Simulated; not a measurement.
The numbers below are computed, except where a source is named.
Species: Cn. Configuration: [Rn] 5f14 6d10 6f2 (a chosen configuration; the ground configuration is not known).

Level of theory: scalar-relativistic Kohn-Sham, PBE, spin-polarised, spherical densities, point nucleus; open shells are filled with parallel spins first (spin-orbit coupling, left out, can overturn this in heavy ions) (a radial shooting solver on a logarithmic mesh with Libxc functionals).

Energy parts (eV):
total: -1280813.22
kinetic: 1729903.81
electron-nucleus: -3445830.41
Hartree: 453741.34
exchange-correlation: -18627.96

Orbitals (lengths in bohr, moments of r in powers of bohr; r(max) is where P^2 peaks):
orbital	occ.	eigenvalue (eV)	r(max)	<r^2>
1s up	1	-193812.5	0.005187	0.0001383
1s down	1	-193812.5	0.005187	0.0001383
2s up	1	-39480.39	0.03401	0.002015
2s down	1	-39480.39	0.03401	0.002015
2p up	3	-29392.22	0.03185	0.002131
2p down	3	-29392.22	0.03185	0.002131
3s up	1	-10575.87	0.09875	0.01317
3s down	1	-10575.87	0.09875	0.01317
3p up	3	-7891.529	0.1080	0.01601
3p down	3	-7891.529	0.1080	0.01601
3d up	5	-6315.649	0.08952	0.01369
3d down	5	-6315.649	0.08952	0.01369
4s up	1	-3023.882	0.2192	0.05892
4s down	1	-3023.882	0.2192	0.05892
4p up	3	-2158.277	0.2468	0.07544
4p down	3	-2158.277	0.2468	0.07544
4d up	5	-1558.748	0.2496	0.08142
4d down	5	-1558.748	0.2496	0.08142
4f up	7	-1002.080	0.2103	0.07363
4f down	7	-1002.080	0.2103	0.07363
5s up	1	-789.9177	0.4372	0.2275
5s down	1	-789.9180	0.4372	0.2275
5p up	3	-503.0546	0.5035	0.3088
5p down	3	-503.0548	0.5035	0.3088
5d up	5	-285.0755	0.5538	0.3969
5d down	5	-285.0757	0.5538	0.3969
5f up	7	-85.8412	0.6127	0.5858
5f down	7	-85.8418	0.6127	0.5858
6s up	1	-150.8833	0.8673	0.9482
6s down	1	-150.8848	0.8673	0.9482
6p up	3	-74.5466	1.061	1.521
6p down	3	-74.5478	1.061	1.521
6d up	5	-20.9103	1.382	3.181
6d down	5	-20.8975	1.382	3.177
6f up	2	-0.6799	9.212	114.2

The highest occupied level is 6f up at -0.680 eV. Summed over all electrons, <r^2> = 288.4 bohr^2, which gives a Langevin (diamagnetic) susceptibility term of -228 x 10^-6 cm^3/mol.

The run behind this needed 0.5 s on one thread (processor not recorded).
